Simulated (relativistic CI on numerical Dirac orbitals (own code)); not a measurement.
Ra29+: sensitivity of the levels to the model

Base calculation: Dirac-Coulomb-Breit CI, orbitals from a KLI potential per configuration, model QED (radiative potential, 1s self-energy scaled to tabulated hydrogen-like ionisation energies), unscaled Slater integrals.

Configuration list (outside the closed core [Ar] 3d10): 4s²4p⁶4d¹⁰4f¹³, 4s²4p⁶4d¹⁰4f¹²5s, 4s²4p⁶4d¹⁰4f¹¹5s², 4s²4p⁶4d⁹4f¹⁴, 4s²4p⁶4d¹⁰4f¹²5p, 4s²4p⁶4d¹⁰4f¹¹5s5p, 4s²4p⁶4d¹⁰4f¹¹5p², 4s²4p⁶4d¹⁰4f¹²5d, 4s²4p⁶4d¹⁰4f¹¹5s5d, 4s²4p⁵4d¹⁰4f¹⁴, 4s²4p⁶4d⁹4f¹²5s², 4s²4p⁶4d¹⁰4f¹¹5p5d, 4s²4p⁶4d⁹4f¹³5s, 4s²4p⁶4d¹⁰4f¹²5f, 4s²4p⁶4d⁹4f¹²5s5p, 4s²4p⁶4d¹⁰4f¹²6s, 4s²4p⁶4d¹⁰4f¹¹5d², 4s4p⁶4d¹⁰4f¹⁴, 4s²4p⁶4d⁹4f¹³5p, 4s²4p⁶4d¹⁰4f¹²6p, 4s²4p⁶4d⁸4f¹⁴5s, 4s²4p⁶4d⁹4f¹²5p², 4s²4p⁶4d¹⁰4f¹²5g, 4s²4p⁶4d¹⁰4f¹²6d, 4s²4p⁶4d⁸4f¹⁴5p, 4s²4p⁵4d¹⁰4f¹²5s², 4s²4p⁶4d⁸4f¹³5s², 4s²4p⁶4d⁹4f¹³5d, 4s²4p⁶4d¹⁰4f¹²7s, 4s²4p⁶4d⁸4f¹⁴5d, 4s²4p⁵4d¹⁰4f¹³5s, 4s²4p⁵4d⁹4f¹⁴5s, 4s²4p⁶4d⁹4f¹³6s. Levels of other configurations are missing.

The lowest level and the first level of each name with at least 55 % of one term (blank where a level has no safe partner in the second run):

| Level | Base (cm⁻¹) | Shift (cm⁻¹) |
| --- | --- | --- |
| 4s²4p⁶4d¹⁰4f¹³ ²F°7/2 | 0 | 0 |
| 4s²4p⁶4d¹⁰4f¹³ ²F°5/2 | 68627 | +2351 |
| 4s²4p⁶4d¹⁰4f¹²5s ⁴H13/2 | 970494 | -5624 |
| 4s²4p⁶4d¹⁰4f¹²5s ²H11/2 | 982096 | -5762 |
| 4s²4p⁶4d¹⁰4f¹²5s ⁴F9/2 | 984380 | -6708 |
| 4s²4p⁶4d¹⁰4f¹²5s ⁴H9/2 | 1040118 | -3765 |
| 4s²4p⁶4d¹⁰4f¹²5s ⁴H11/2 | 1041435 | -3615 |
| 4s²4p⁶4d¹⁰4f¹²5s ⁴F7/2 | 1050826 | -4239 |
| 4s²4p⁶4d¹⁰4f¹²5s ⁴F5/2 | 1059369 | -4710 |
| 4s²4p⁶4d¹⁰4f¹²5s ²F7/2 | 1061100 | -4251 |
| 4s²4p⁶4d¹⁰4f¹²5s ⁴P1/2 | 1087131 | -7899 |
| 4s²4p⁶4d¹⁰4f¹²5s ⁴P5/2 | 1093298 | -4678 |
| 4s²4p⁶4d¹⁰4f¹²5s ²I13/2 | 1108523 | -2739 |
| 4s²4p⁶4d¹⁰4f¹²5s ²I11/2 | 1108916 | -2931 |
| 4s²4p⁶4d¹⁰4f¹²5s ⁴H7/2 | 1113499 | -1474 |
| 4s²4p⁶4d¹⁰4f¹²5s ⁴P3/2 | 1117516 | -5631 |
| 4s²4p⁶4d¹⁰4f¹²5s ²P1/2 | 1127458 | -5844 |
| 4s²4p⁶4d¹⁰4f¹²5s ²S1/2 | 1247473 | -4065 |
| 4s²4p⁶4d¹⁰4f¹²5p ⁴G°11/2 | 1464819 | -10021 |
| 4s²4p⁶4d¹⁰4f¹²5p ²K°13/2 | 1601713 | -6602 |
| 4s²4p⁶4d¹⁰4f¹²5p ²H°11/2 | 1605041 | -7051 |
| 4s²4p⁶4d¹⁰4f¹²5p ⁴I°15/2 | 1921453 | -4680 |

At this charge energies of transitions that change n are usually good to better than 1 %, and those within a shell (Δn = 0) to a few per cent.

(1) One thing was changed in a second run, which moved the levels as shown. Which?
A. QED terms removed
B. Breit term removed
C. configuration mixing switched off

## Answers

(1) B. Breit term removed. The Breit term mainly narrows fine-structure intervals, so removing it widens them.

LS names give the leading component of a level, which can be under half, so a name can repeat, a term be missing and a line seem to break the LS rules.

Of two timed runs behind this, the shorter took 20 s of wall time and the longer 22 s, on one thread (processor not recorded).
